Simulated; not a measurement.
All-electron atom: Eu28+ in [Ar] 3d10 4s2 4p5.

Method: Dirac Kohn-Sham, PBE, spin-unpolarised, spherical densities, finite nucleus; open shells fill j = l - 1/2 first; Fermi nuclear charge, rms radius 5.1115 fm; computed with a radial shooting solver on a logarithmic mesh with Libxc functionals.

Energy parts (eV):
part                      energy
total                 -284735.46
kinetic                310535.68
electron-nucleus      -663154.06
Hartree                 73515.91
exchange-correlation    -5632.99

Orbitals (lengths in bohr, moments of r in powers of bohr; r(90%) holds 90 % of the orbital's charge):
orbital,occ.,eigenvalue (eV),r(90%),<r^2>
1s1/2,2,-49291.19,0.0403,0.0006794
2s1/2,2,-8903.993,0.147,0.01060
2p1/2,2,-8500.090,0.130,0.007708
2p3/2,4,-7851.134,0.139,0.008940
3s1/2,2,-2678.544,0.362,0.06956
3p1/2,2,-2505.630,0.354,0.06467
3p3/2,4,-2369.987,0.371,0.07138
3d3/2,4,-2074.536,0.342,0.05658
3d5/2,6,-2044.682,0.347,0.05842
4s1/2,2,-1170.973,0.726,0.2957
4p1/2,2,-1100.265,0.735,0.2989
4p3/2,3,-1060.749,0.760,0.3208

The highest occupied level is 4p3/2 at -1060.7 eV. For comparison, the ionisation energy in NIST's Atomic Spectra Database is 1078 eV (theoretical). In exact Kohn-Sham theory the highest level is minus the ionisation energy, but local and semilocal functionals leave it too shallow, through self-interaction and a potential that decays too fast; potentials with the right tail come closer. Summed over all electrons, <r^2> = 3.356 bohr^2, which gives a Langevin (diamagnetic) susceptibility term of -2.66 x 10^-6 cm^3/mol. The density falls to 0.001 e/bohr^3 at r = 1.28 bohr. The electron density at the nucleus is 5.8e+05 e/bohr^3.

Beside tabulated values, note that spin-unpolarised runs miss the spin-polarisation part of the exchange energy of open shells.

The calculation behind this needed 0.09 s of wall time on one thread (processor not recorded).
